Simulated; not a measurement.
Species: neutral mendelevium. Configuration: [Rn] 5f13 7s2. Calculated with a radial shooting solver on a logarithmic mesh with Libxc functionals: Dirac Kohn-Sham, BLYP, spin-unpolarised, spherical densities, point nucleus; open shells fill j = l - 1/2 first.

Spin-orbit splittings of the eigenvalues, e(l+1/2) - e(l-1/2), with zeta = 2 splitting/(2l+1) and mean radii in bohr:

[
 {"shell": "2p", "occ.": "6", "splitting (eV)": "6172", "zeta (eV)": "4114", "<r> j=l-1/2": "0.03875", "<r> j=l+1/2": "0.05031"},
 {"shell": "3p", "occ.": "6", "splitting (eV)": "1457", "zeta (eV)": "971.2", "<r> j=l-1/2": "0.1188", "<r> j=l+1/2": "0.1394"},
 {"shell": "3d", "occ.": "10", "splitting (eV)": "277.0", "zeta (eV)": "110.8", "<r> j=l-1/2": "0.1196", "<r> j=l+1/2": "0.1255"},
 {"shell": "4p", "occ.": "6", "splitting (eV)": "397.3", "zeta (eV)": "264.8", "<r> j=l-1/2": "0.2712", "<r> j=l+1/2": "0.3104"},
 {"shell": "4d", "occ.": "10", "splitting (eV)": "69.93", "zeta (eV)": "27.97", "<r> j=l-1/2": "0.3037", "<r> j=l+1/2": "0.3149"},
 {"shell": "4f", "occ.": "14", "splitting (eV)": "19.54", "zeta (eV)": "5.583", "<r> j=l-1/2": "0.2971", "<r> j=l+1/2": "0.3024"},
 {"shell": "5p", "occ.": "6", "splitting (eV)": "103.9", "zeta (eV)": "69.25", "<r> j=l-1/2": "0.5723", "<r> j=l+1/2": "0.6546"},
 {"shell": "5d", "occ.": "10", "splitting (eV)": "15.26", "zeta (eV)": "6.103", "<r> j=l-1/2": "0.7141", "<r> j=l+1/2": "0.7422"},
 {"shell": "5f", "occ.": "13", "splitting (eV)": "2.134", "zeta (eV)": "0.6097", "<r> j=l-1/2": "1.073", "<r> j=l+1/2": "1.124"},
 {"shell": "6p", "occ.": "6", "splitting (eV)": "15.52", "zeta (eV)": "10.35", "<r> j=l-1/2": "1.376", "<r> j=l+1/2": "1.680"}
]

Run time: the calculation behind this needed 0.34 s on one thread (processor not recorded).
